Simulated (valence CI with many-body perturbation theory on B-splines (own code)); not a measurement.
# Isoelectronic trend, 13 electrons, Sb38+ to Pa78+

Level of theory: valence CI with perturbative core correlation (CI+MBPT): three valence electrons over a frozen Dirac-Fock core [Ne], a basis of 11 s, 11 p, 9 d, 7 f, 5 g, 2 h, 1 i functions for each j, with the one-electron correlation potential Σ1, the two-electron term Σ2, the three-electron term Σ3, Breit, model QED; selected CI, second order for the rest (own B-spline code, finite nucleus). Basis and details of the method differ along the sequence, and some ions are missing.

Excitation energies in eV above the lowest level of each ion. Labels name the leading LS component, so a column can jump where levels mix; a blank means that no level of the computed list carries the label, and where several do, the lowest of them is shown. The ionisation energies from NIST are mostly theoretical or semi-empirical. By estimate, excited configurations hold to about 0.1 % in light ions and 0.5 % in heavy ones, terms of the ground configuration to 0.5 to 2 %, and small fine-structure intervals to 10 cm⁻¹ or more; near the neutral end and where shells cross, configurations can be misplaced by 0.1 to 0.6 eV.

| Ion | Lowest level | IE (eV) | IE, NIST (eV) | 3s.3p2 4P_1/2 | 3s2.3p 2P°_3/2 | 3s.3p2 4P_3/2 | 3s.3p2 2D_5/2 | 3s2.3d 2D_5/2 | 3s.3p.3d 4D°_1/2 | 3s.3p.3d 4P°_5/2 |
| --- | --- | --- | --- | --- | --- | --- | --- | --- | --- | --- |
| Sb38+ | 3s2.3p 2P°_1/2 | 2655 | 2654 ± 4 | 92.49 | 63.18 | 140.2 |  | 227.5 | 296.6 | 296.0 |
| Xe41+ | 3s2.3p 2P°_1/2 | 3069.5 | 3068 ± 4 | 101.4 | 82.57 | 166.5 | 177.7 | 243.4 | 335.4 | 338.2 |
| La44+ | 3s2.3p 2P°_1/2 | 3517 | 3515 ± 4 | 110.5 | 106.3 | 197.4 | 209.6 | 287.3 | 379.0 | 385.7 |
| Nd47+ | 3s2.3p 2P°_1/2 | 3998.4 | 3997 ± 4 | 119.8 | 135.2 | 233.6 | 246.9 | 335.8 | 427.9 | 439.8 |
| Eu50+ | 3s2.3p 2P°_1/2 | 4514.7 | 4513 ± 4 | 129.4 | 169.9 | 276.0 | 290.3 | 390.7 | 483.2 | 501.5 |
| Dy53+ | 3s2.3p 2P°_1/2 | 5067 | 5066 ± 5 | 139.3 | 211.4 | 325.5 | 340.8 | 453.5 | 545.6 | 571.8 |
| Tm56+ | 3s2.3p 2P°_1/2 | 5656.6 | 5656 ± 5 | 149.6 | 260.8 | 383.2 | 399.6 | 525.6 | 616.4 | 652.1 |
| Hf59+ | 3s2.3p 2P°_1/2 | 6284.9 | 6284 ± 7 | 160.2 | 319.1 | 450.2 | 467.6 | 608.6 | 696.6 | 743.6 |
| Re62+ | 3s2.3p 2P°_1/2 | 6953.5 | 6952 ± 15 | 171.2 | 387.6 | 527.9 | 546.4 | 704.0 | 787.7 | 848.1 |
| Pt65+ | 3s2.3p 2P°_1/2 | 7664.2 | 7660 ± 30 | 182.7 | 467.9 | 617.7 | 637.4 | 813.4 | 891.1 | 967.3 |
| Tl68+ | 3s2.3p 2P°_1/2 | 8419 | 8420 ± 50 | 194.7 | 561.7 | 721.5 | 742.2 | 939.0 | 1009 | 1103 |
| At72+ | 3s2.3p 2P°_1/2 | 9498 | 9500 ± 70 | 211.5 | 711.0 | 884.8 | 907.1 | 1135 | 1191 | 1314 |
| Ra75+ | 3s2.3p 2P°_1/2 | 10365 | 10360 ± 100 | 224.5 | 844.2 | 1029 | 1052 | 1308 | 1349 | 1497 |
| Pa78+ | 3s2.3p 2P°_1/2 | 11285 | 11290 ± 120 | 238.3 | 998.5 | 1195 | 1220 | 1505 | 1529 | 1706 |

Task: Does the computed ground configuration or its J change in this range?

Result: No, it stays 3s2.3p with J = 1/2; its leading component is 99 % 2P° at the start and 100 % 2P° at the end, where the leading jj configuration holds 100 %.

Shares of the ionisation energy in eV, for some of the ions:

| Ion | Σ1 | Σ2 | Σ3 | Breit | QED |
| --- | --- | --- | --- | --- | --- |
| Sb38+ | 1.01 | -0.152 | -0.0640 | -2.51 | 0.0597 |
| La44+ | 1.06 | -0.132 | -0.0675 | -3.79 | 0.0484 |
| Eu50+ | 1.10 | -0.109 | -0.0709 | -5.48 | 0.00589 |
| Tm56+ | 1.15 | -0.0819 | -0.0745 | -7.66 | -0.0887 |
| Re62+ | 1.20 | -0.0514 | -0.0785 | -10.4 | -0.264 |
| Tl68+ | 1.26 | -0.0162 | -0.0832 | -14.0 | -0.562 |
| Ra75+ | 1.34 | 0.0331 | -0.0896 | -19.2 | -1.14 |

Timing: 14 timed runs behind this needed 76 s to 3 min of wall time each (median 95 s), on one thread of various AMD EPYC, Arm Neoverse and Intel Xeon processors. The hosts were shared with other jobs, which can slow a run.
